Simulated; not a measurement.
Harmonic frequencies (cm⁻¹) at PBE0-D4/def2-TZVP from the program: 51, 103, 155, 220, 239, 270, 304, 341, 371, 384, 408, 717, 796, 809, 850, 922, 980, 1011, 1033, 1059, 1234, 1402, 2531, 2631, 3927, 3937, 3940.

Each molecule was computed in one conformer, which needn't be the lowest.

Which molecule is it?
A. `CCB(F)Cl`
B. `BN(C)C`
C. `BO[Si](O)(O)O`
D. `CCB(Cl)Br`

C.

Wall times of runs on species here: PBE0-D4/def2-TZVP vibrational analysis (4 runs), 88 s to 5 min each. They ran on 2 to 4 threads of Arm Neoverse V1 or Arm Neoverse V2 (where recorded). Some shared hosts; development build.
